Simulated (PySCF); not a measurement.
PySCF was given this input:
```python
from pyscf import gto, scf, dft, solvent

mol = gto.Mole()
mol.atom = '''
    Si    0.00000000   -0.00000000    0.00000000
    H     0.20342110    1.47608192   -0.01276436
    H    -1.35130959    0.19139784    0.59807205
    H     1.35130959   -0.19139784   -0.59807205
    H    -0.20342110   -1.47608192    0.01276436
'''
mol.basis = 'aug-cc-pvdz'
mol.spin = 2
mol.verbose = 4
mol.build()

mf = dft.UKS(mol)
mf.xc = 'pbe'
mf.kernel()
```

Problem. What is the computed <S^2> (PySCF with PBE/aug-cc-pVDZ)?

Solution. 2.002

Problem. Estimate the number of basis functions that PBE/aug-cc-pVDZ returns for this input.

Solution. 63

Problem. Estimate the dipole moment that PBE/aug-cc-pVDZ returns for this input.

Solution. 0.00 D

Problem. What total energy does PBE/aug-cc-pVDZ give?

Solution. -291.5475 Eh

These values belong to triplet SiH4 at a square-planar geometry, not to ground-state silane, which is a tetrahedral singlet. The triplet state on which the SCF converged isn't shown to be the lowest triplet.
